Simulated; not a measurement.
Reactions of CH$_{6}$BFOSSi, SMILES `BO[Si](C)(F)S`.

Isolated molecules relaxed with PBE0-D4/def2-TZVP; ΔE leaves out vibrations. CCSD(T)/CBS adds triple-zeta CCSD(T) − MP2 to the extrapolated MP2 energy (def2 sets, frozen cores). This one scheme is used for every species, atoms too. DFT in def2-TZVPP. B3LYP here is the variant with VWN-RPA as its local correlation; programs differ in this. No spin–orbit coupling; open shells (•) take unrestricted orbitals. Spin–orbit coupling would lower the free atoms: a little for B, C, F, O, S, Si. One conformer a species, not always the lowest. Close contacts that the SMILES don't draw, and that count in the energies: S···B 2.10 Å in `B[Si](C)(F)S`.

| reaction | PBE0-D4 (kJ/mol) | B3LYP-D4 (kJ/mol) | CCSD(T)/CBS(def2) (kJ/mol) |
| --- | --- | --- | --- |
| `BO[Si](C)(F)S` → `FCOB[SiH2]S` | 401 | 415 | 428 |
| `BO[Si](C)(F)S` + `CC#CS` → `C[Si](C)(F)S` + `BOC#CS` | 180 | 187 | 196 |
| `BO[Si](C)(F)S` + BH₃ → `B[Si](C)(F)S` + `BO` | 84 | 114 | 116 |
| `BO[Si](C)(F)S` + H₂ → `BO[SiH](C)F` + H₂S | 47 | 44 | 44 |
| `BO[Si](C)(F)S` + H₂S → `C[Si](F)(S)S` + `BO` | 26 | 39 | 38 |
| `BO[Si](C)(F)S` + SiH₄ → `C[Si](F)([SiH3])S` + `BO` | 91 | 107 | 109 |
| `BO[Si](C)(F)S` + H₂ → `C[SiH](F)S` + `BO` | 77 | 85 | 85 |
| `BO[Si](C)(F)S` + `C=C(N)[SiH3]` → `C[Si](F)([SiH3])S` + `BOC(=C)N` | 140 | 154 | 166 |
| `BO[Si](C)(F)S` → B• + C• + F• + 6 H• + O• + S• + Si• | 4667 | 4674 | 4690 |
| `BO[Si](C)(F)S` + `N[SiH2][SiH3]` → `C[SiH](F)S` + `BO[SiH](N)[SiH3]` | 1 | 1 | 1 |

Largest T1 diagnostic: 0.015, for `BOC#CS`.

Wall times of runs on species here (2 to 13 atoms): PBE0-D4/def2-TZVPP single point (19 runs), 0.05 to 7.5 s each on 2 to 4 threads, plus one NVIDIA H100 GPU for 2 of the runs; CCSD(T)/def2-TZVPP single point (19 runs), 0.1 s to 4.7 min each on 2 to 4 threads, plus one NVIDIA H100 GPU for 3 of the runs. They ran on various AMD EPYC and Arm Neoverse processors (where recorded). Some hosts and some GPUs were shared, so the times are rough. The program was a development build.
